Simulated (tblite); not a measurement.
Computed values, GFN2-xTB/tblite, gas phase, harmonic and unscaled. Errors from tens to a few hundred cm⁻¹ against measured bands are possible. Modes of hydrogen on silicon can be 10 to 20 % off. One conformer each. Open shells enter through the occupations alone, without spin polarisation, and single modes of such species can be off by tens of per cent. Thermal functions are those of the rigid rotor and harmonic oscillator, without mixing of conformers.

Question: Order these by their heat capacity Cp at 200 K, highest first (J/(mol K)).
A. `OC1=C(O)[CH-][CH]C(Cl)=C1` [radical]
B. `C[C@@H]1[CH]CCCC1` [radical]
C. `C[C@@H]1CC[CH][C@@H]1C` [radical]
D. `O=c1c(ccc([SiH3])cc1)C(F)(F)F`
E. `C=C[C@@H](C)C[CH]C` [radical]

Answer: D (156.6), A (122.7), E (113.0), C (95.7), B (91.4).

| SMILES | atoms | mass (u) | symmetry number | modes under 300 cm⁻¹ | ZPE (kJ/mol) | S translation (J/(mol K)) | S rotation | S vibration | S spin | S | Cp |
| --- | --- | --- | --- | --- | --- | --- | --- | --- | --- | --- | --- |
| O=c1ccc([SiH3])ccc1C(F)(F)F | 20 | 204.02 | 1 | 10 | 323.7 | 166.9 | 128.0 | 119.1 | 0.0 | 414.0 | 156.6 |
| OC1=C(O)[CH-][CH]C(Cl)=C1 | 14 | 144.00 | 1 | 7 | 231.4 | 162.5 | 118.8 | 64.6 | 5.8 | 351.8 | 122.7 |
| C=C[C@@H](C)C[CH]C | 20 | 97.10 | 1 | 7 | 461.2 | 157.6 | 112.7 | 87.0 | 5.8 | 363.1 | 113.0 |
| C[C@@H]1CC[CH][C@@H]1C | 20 | 97.10 | 1 | 6 | 472.2 | 157.6 | 109.4 | 42.3 | 5.8 | 315.1 | 95.7 |
| C[C@@H]1[CH]CCCC1 | 20 | 97.10 | 1 | 3 | 475.2 | 157.6 | 109.6 | 37.6 | 5.8 | 310.6 | 91.4 |

Entropies and Cp are for 200 K and 1 bar.

Run times: 5 timed runs behind this (GFN2-xTB harmonic vibrations; inputs of 14 to 20 atoms) took 0.44 to 1.1 s of wall time each (median 0.62 s), on one thread of Arm Neoverse V1 or Arm Neoverse V2. The hosts were shared with other jobs.
